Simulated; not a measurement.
Reactions of C2H5BFN, SMILES `BC(=N)CF`.

Gas-phase electronic energies from the program, PBE0-D4/def2-TZVP geometries. CBS: MP2 limit from def2 TZ/QZ plus the TZ coupled-cluster correction, frozen cores. This one scheme is used for every species, atoms too. Functionals use def2-TZVPP. Open shells (•) are unrestricted, without spin–orbit coupling. Spin–orbit coupling would lower the free atoms: a little for B, C, F. Elements past krypton have def2 core potentials. Bonds to Ga, Te are less sure, by a few kJ/mol each and by 10 to 20 or more in all where they break to atoms, as the def2 sets lack core-valence functions. Scalar relativity is left out up to krypton. One conformer a species, not always the lowest.

```tsv
reaction	CCSD(T)/CBS(def2) (kJ/mol)
`BC(=N)CF` + `NC[TeH]` → `BNC[TeH]` + `N=CCF`	-169
`BC(=N)CF` + `CNC` → `BN(C)C` + `N=CCF`	?
`BC(=N)CF` + `[OH][GaH2]` → `B[O][GaH2]` + `N=CCF`	?
`BC(=N)CF` + `CC(=O)O` → `BOC(C)=O` + `N=CCF`	-117
`BC(=N)CF` + CH₄ → `CC(=N)CF` + BH₃	20
`BC(=N)CF` → B• + 2 C• + F• + 5 H• + N•	3806
```

(1) Fill in the missing values. (An estimate is asked.)

Largest T1 diagnostic: 0.016, for `B[O][GaH2]`.

Answers

(1) The program gave: `BC(=N)CF` + `CNC` → `BN(C)C` + `N=CCF`: -171.9 kJ/mol; `BC(=N)CF` + `[OH][GaH2]` → `B[O][GaH2]` + `N=CCF`: -140.8 kJ/mol.

Wall times of runs on species here (4 to 12 atoms): PBE0-D4/def2-TZVPP single point (13 runs), 0.25 to 6 s each; PBE0-D4/def2-TZVP vibrational analysis (12 runs), 1.7 s to 5 min each. They ran on 2 to 4 threads of various Arm Neoverse processors (where recorded). Some hosts were shared with other jobs. The program was a development build.
